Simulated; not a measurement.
Total energies of C₁₂H₄₂O₂₀Sn₁₂²⁺ (started as a model of: [(RSn)12O14(OH)6]2+, R = Me) from the program at PBE0-D4/def2-SVP, gas phase (1 Eh = 27.2114 eV = 2625.5 kJ/mol). The reference geometry is relaxed at PBE-D4/def2-SVP.

```
           state   geometry  energy (Eh)
charge 2 singlet  reference  -4555.71899
charge 3 doublet  reference  -4555.23014
charge 1 doublet  reference  -4555.93268
```

In the def2 sets Sn takes a core potential; there is no spin–orbit coupling. Single mean-field runs in def2-SVP are fitted with def2-universal-jkfit.

(1) Work out the vertical ionisation energy to the doublet.

(2) Work out the vertical electron affinity, to the doublet.

(3) Give the fundamental gap IE − EA, the Mulliken electronegativity (IE + EA)/2 and the hardness (IE − EA)/2.

(1) E(charge 3 doublet) − E(charge 2 singlet) = -4555.23014 − (-4555.71899) = 0.48885 Eh = 13.30 eV. For comparison, −ε of the highest occupied level is 12.29 eV at this level, 1.01 eV less.

(2) E(charge 2 singlet) − E(charge 1 doublet) = -4555.71899 − (-4555.93268) = 0.21369 Eh = 5.81 eV.

(3) From the values in Eh: IE − EA = 0.48885 − 0.21369 = 0.27516 Eh = 7.49 eV; (IE + EA)/2 = 9.56 eV; (IE − EA)/2 = 3.74 eV. The HOMO–LUMO gap of the same run is 5.59 eV, 1.90 eV smaller than the fundamental gap.

Time and hardware: 3 timed runs behind this (PBE0-D4/def2-SVP single point; inputs of 86 atoms) needed 8.5 to 55 s of wall time each, on one NVIDIA H100 GPU, with 11 threads of AMD EPYC 7R13. Launch command: `dft run in.yaml --threads 11 --pin off --events-out ev --progress --plain --max-ram 166912MiB --backend cuda --devices 0, --max-vram 75GiB`. The hosts were shared, and the program was a development build.
